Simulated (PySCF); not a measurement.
Isomers of C6H8F2O, mass 134.054 u with the commonest isotopes. The calculation used PBE0/pcSseg-1 in PySCF (dipole) on a GFN2-xTB geometry, gas phase. One conformer each, none proved a minimum here; rigid rotors.

**Question.** Order these by radius of gyration √(Σ m r²/M), smallest first.
A. `[CH3:1][C:2]1=[CH:3][CH2:4][O:5][C@:6]1([F:7])[CH2:8][F:9]` with O5–C6–C8–F9 -79°
B. `[CH3:1]/[C:2](=[CH:3]/[CH:4]([F:5])[F:6])[CH2:7][CH:8]=[O:9]` with C2–C3–C4–F5 -156°, C1–C2–C7–C8 118°, C2–C7–C8–O9 4°
C. `[F:1][CH:2]([F:3])[C@:4]12[CH2:5][O:6][C@H:7]([CH2:8]1)[CH2:9]2` with F1–C2–C4–C5 -59°
D. `[F:1][CH2:2][C@@H:3]1[CH2:4][O:5][CH:6]=[CH:7][C@@H:8]1[F:9]` with F1–C2–C3–C4 -66°, C2–C3–C4–O5 177°, C3–C4–O5–C6 43°, C4–O5–C6–C7 -11°, C6–C7–C8–F9 103°
E. `[CH2:1]=[CH:2]/[CH:3]=[C:4](/[O:5][CH3:6])[CH:7]([F:8])[F:9]` with C1–C2–C3–C4 179°, C3–C4–O5–C6 0°, C3–C4–C7–F8 60°

**Answer.** A (1.872 Å), C (1.918 Å), D (2.031 Å), B (2.080 Å), E (2.157 Å).

**Question.** Order these by dipole moment, smallest first.
A. `[CH3:1][C:2]1=[CH:3][CH2:4][O:5][C@:6]1([F:7])[CH2:8][F:9]` with O5–C6–C8–F9 -79°
B. `[CH2:1]=[CH:2]/[CH:3]=[C:4](/[O:5][CH3:6])[CH:7]([F:8])[F:9]` with C1–C2–C3–C4 179°, C3–C4–O5–C6 0°, C3–C4–C7–F8 60°
C. `[F:1][CH2:2][C@@H:3]1[CH2:4][O:5][CH:6]=[CH:7][C@@H:8]1[F:9]` with F1–C2–C3–C4 -66°, C2–C3–C4–O5 177°, C3–C4–O5–C6 43°, C4–O5–C6–C7 -11°, C6–C7–C8–F9 103°
D. `[CH2:1]=[C:2]([F:3])[C@@H:4]([F:5])[C@@H:6]([CH3:7])[CH:8]=[O:9]` with C1–C2–C4–F5 -14°, C2–C4–C6–C7 179°, C4–C6–C8–O9 130°
E. `[CH3:1]/[C:2](=[CH:3]/[CH:4]([F:5])[F:6])[CH2:7][CH:8]=[O:9]` with C2–C3–C4–F5 -156°, C1–C2–C7–C8 118°, C2–C7–C8–O9 4°

**Answer.** C (1.44 D), A (1.93 D), D (2.42 D), B (3.08 D), E (3.57 D).

**Question.** Order these by rotational constant C, smallest first.
A. `[CH2:1]=[C:2]([F:3])[C@@H:4]([F:5])[C@@H:6]([CH3:7])[CH:8]=[O:9]` with C1–C2–C4–F5 -14°, C2–C4–C6–C7 179°, C4–C6–C8–O9 130°
B. `[F:1][CH:2]([F:3])[C@:4]12[CH2:5][O:6][C@H:7]([CH2:8]1)[CH2:9]2` with F1–C2–C4–C5 -59°
C. `[CH3:1][C:2]1=[CH:3][CH2:4][O:5][C@:6]1([F:7])[CH2:8][F:9]` with O5–C6–C8–F9 -79°
D. `[CH2:1]=[CH:2]/[CH:3]=[C:4](/[O:5][CH3:6])[CH:7]([F:8])[F:9]` with C1–C2–C3–C4 179°, C3–C4–O5–C6 0°, C3–C4–C7–F8 60°
E. `[F:1][CH2:2][C@@H:3]1[CH2:4][O:5][CH:6]=[CH:7][C@@H:8]1[F:9]` with F1–C2–C3–C4 -66°, C2–C3–C4–O5 177°, C3–C4–O5–C6 43°, C4–O5–C6–C7 -11°, C6–C7–C8–F9 103°

**Answer.** D (874.8 MHz), E (970.9 MHz), A (1077 MHz), B (1203 MHz), C (1397 MHz).

```tsv
SMILES	point group	Ia (u·Å²)	Ib (u·Å²)	Ic (u·Å²)	κ	μa (D)	μb (D)	μc (D)
CC1=CCO[C@]1(F)CF	C1	259.49	318.55	361.69	-0.31	1.04	1.51	0.60
FC[C@@H]1COC=C[C@@H]1F	C1	201.03	383.86	520.52	-0.55	0.80	0.51	1.09
C=C(F)[C@@H](F)[C@@H](C)C=O	C1	254.71	399.10	469.34	-0.58	0.02	2.40	0.31
C=C/C=C(/OC)C(F)F	–	307.58	362.33	577.68	0.35	2.12	2.22	0.01
FC(F)[C@]12CO[C@H](C1)C2	Cs	157.04	408.53	420.23	-0.97	0.59	0.03	2.40
C/C(=C/C(F)F)CC=O	C1	244.21	393.30	522.21	-0.42	3.22	0.96	1.21
```

Timing: 6 timed runs behind this (PBE0/pcSseg-1 NMR shielding; inputs of 17 atoms) took 52 to 73 s of wall time each (median 64 s), on one thread of Arm Neoverse N1. The hosts were shared, so the times are rough.
